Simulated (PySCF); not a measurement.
# Dipole moment and polarisability of `Cc1oc(=O)oc1O`

Compound: C4H4O4.
Structure used (GFN2-xTB, normal-mode sample at 300 K), in Å, numbered top down from 1:
```
atom  x, y, z in Å
C1    -1.6317   -0.6432   -0.2877
C2    -0.2298   -0.3181   -0.0837
O3     0.7797   -1.2295   -0.2994
C4     1.9192   -0.6751    0.0277
O5     2.9737   -1.2138   -0.0118
O6     1.6366    0.6919    0.3700
C7     0.3474    0.8883    0.2595
O8    -0.2293    2.1036    0.4540
H9    -2.2023    0.3534   -0.5190
H10   -1.7432   -1.2869   -1.1787
H11   -2.1884   -1.1674    0.6629
H12    0.5047    2.6042    0.9298
```

Level: B3LYP/def2-SVPD (PySCF), static field, nuclei fixed, core orbitals frozen in the response. The polarisability tensor in these axes (au):

```
x   79.92 -1.23  1.89
y   -1.23 69.27  5.73
z    1.89  5.73 44.54
```

Task: What are the eigenvalues, a third of the trace, and Δα (Δα² = ½Σ(αi − αj)² over the three pairs)?

Result: Principal values 43.16, 70.47 and 80.11 au; mean 64.58 au = 9.57 Å³ = 10.65 × 10⁻⁴⁰ C²·m²/J; Δα = 33.20 au (51 % of the mean).

Task: What is the dipole moment, and where does it point?

Result: (-2.79, 2.23, 0.67) D, 3.63 D in size, pointing from the negative to the positive side. Measured along this direction, the outermost atoms are O5 at the negative end and H9 at the positive end.

Task: Refractivity n − 1 of an ideal gas of it at 298.15 K and 1 atm, from the electronic α?

Result: N = p/kT = 2.4615 × 10¹⁹ cm⁻³, so n − 1 = 2π × N × 9.57 × 10⁻²⁴ cm³ = 1480 × 10⁻⁶ at long wavelengths.

Task: Find the Langevin capture rate constant for H3+ (3.023 u) meeting this molecule (116.011 u), k = 2.342 × 10⁻⁹ cm³/s × √(α in Å³ / reduced mass in u).

Result: The reduced mass is 2.95 u, so k = 4.22 × 10⁻⁹ cm³/s. The formula leaves out the permanent dipole, which adds to the capture rate.

Task: Rayleigh depolarisation ratio (linearly polarised light, static tensor)?

Result: ρ = 3Δα²/(45ᾱ² + 4Δα²) = 3305.9/(187656 + 4407.9) = 0.0172.

Task: Traceless (Buckingham) quadrupole moment about the centre of nuclear charge: eigenvalues?

Result: -13.68, 2.79, 10.89 D·Å. The values depend on the origin, since the dipole doesn't vanish. The electronic extent ⟨r²⟩ about the same centre is 876 bohr², a root-mean-square distance of 2.02 Å for the 60 electrons.

This is a thermally displaced structure (GFN2-xTB, normal-mode sample at 300 K), isolated molecule.

Cost: the TDDFT B3LYP/def2-SVPD run behind this (12 atoms in its input) took 57 s on one thread (processor not recorded).
